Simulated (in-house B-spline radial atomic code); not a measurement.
# At VIII (At7+): [Xe] 4f14 5d10

Method: Dirac-Kohn-Sham PBEsol, spherical fractional occupations, Fermi nucleus of rms radius 5.53912 fm. Calculated with a B-spline radial code for spherical atoms.

Screening seen three ways: the hydrogenic charge with the same mean radius, Z_r = [3n² - l(l+1)]/(2<r>), the one with the same energy, Z_e = n√(-2ε), and Slater's rules. Values are occupation-weighted means over j. An effective charge above Z reflects the relativistic contraction of the inner shells.

| shell | electrons | ε (eV) | <r> (bohr) | Z_r | Z_e | Slater |
| --- | --- | --- | --- | --- | --- | --- |
| 1s | 2 | -95727 | 0.0153 | 98.07 | 83.88 | 84.70 |
| 2s | 2 | -17411 | 0.06361 | 94.33 | 71.55 | 80.85 |
| 2p | 6 | -15025 | 0.05817 | 85.96 | 66.46 | 80.85 |
| 3s | 2 | -4312.9 | 0.1654 | 81.63 | 53.41 | 73.75 |
| 3p | 6 | -3624.1 | 0.1672 | 74.75 | 48.96 | 73.75 |
| 3d | 10 | -2865.4 | 0.1528 | 68.70 | 43.54 | 63.85 |
| 4s | 2 | -1081.3 | 0.3632 | 66.07 | 35.66 | 57.25 |
| 4p | 6 | -852.43 | 0.3866 | 59.49 | 31.66 | 57.25 |
| 4d | 10 | -573.47 | 0.4065 | 51.65 | 25.97 | 45.85 |
| 4f | 14 | -280.15 | 0.4179 | 43.08 | 18.15 | 34.45 |
| 5s | 2 | -271.15 | 0.7874 | 47.62 | 22.32 | 27.35 |
| 5p | 6 | -203.83 | 0.8858 | 41.20 | 19.35 | 27.35 |
| 5d | 10 | -123.11 | 1.083 | 31.85 | 15.04 | 13.85 |

The least bound orbital is 5d5/2 at -121.4 eV, and it is also the most diffuse (<r> = 1.095 bohr).

Spin-orbit splittings of the orbital energies (j = l + 1/2 above j = l - 1/2 when positive): 2p 2598 eV, 3p 585.7 eV, 3d 123.2 eV, 4p 146.4 eV, 4d 27.32 eV, 4f 6.507 eV, 5p 30.23 eV, 5d 4.192 eV.

For the 1s electron the small component carries 10.6 % of the norm, the zero-frequency Breit interaction raises the level by 388.2 eV, self-energy by 255.9 eV, and vacuum polarisation lowers it by 57.2 eV.

The run behind this took 3.4 s of wall time on one thread (processor not recorded).
